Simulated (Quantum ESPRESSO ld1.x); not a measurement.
U2+, 90 electrons, occupied as [Rn] 5f4. Method: scalar-relativistic Kohn-Sham, LDA (Slater exchange, Perdew-Wang correlation), spin-unpolarised, spherical densities, point nucleus; computed with ld1.x of Quantum ESPRESSO 7.5.

X-ray form factor f0, the Fourier transform of the density (f0(0) = 90):

sin(theta)/lambda (1/angstrom)  f0 (electrons)
0.05                                    88.949
0.1                                     86.064
0.15                                    81.988
0.2                                     77.417
0.25                                    72.875
0.3                                     68.643
0.4                                     61.361
0.5                                     55.357
0.6                                     50.209
0.8                                     41.795
1                                       35.386
1.25                                    29.201
1.5                                     24.281
2                                       17.606

The run behind this took 0.71 s of wall time on one thread (processor not recorded).
